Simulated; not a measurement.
Results of a calculation; reference values are marked as such.
Species: Lr LXIV. Configuration: [Kr] 4d4. Code: a radial shooting solver on a logarithmic mesh with Libxc functionals. Model: scalar-relativistic Kohn-Sham, PBEsol, spin-unpolarised, spherical densities, point nucleus.

Normalised radial functions P(r) = r R(r), r in bohr:

```
   r/bohr * 3p (the largest magnitude, 3.05, reaches the edge; | marks zero)
 0.001124                             *
 0.001598                             |*
 0.002272                             |*
 0.003256                             | *
  0.00463                             |  *
 0.006584                             |    *
 0.009437                             |       *
  0.01342                             |          *
  0.01923                             |              *
  0.02735                             |               *
  0.03889                             |           *
  0.05574                             *
  0.07925            *                |
   0.1136  *                          |
   0.1615       *                     |
   0.2297                    *        |
   0.3292                           * |
   0.4681                             *
   0.6656                             *
```

3p: eigenvalue -9776.0 eV, 1 radial node at r = 0.0557 bohr, <r> = 0.129 bohr, 90 % of the charge inside 0.193 bohr.

Timing: the calculation behind this needed 0.12 s of wall time on one thread (processor not recorded).
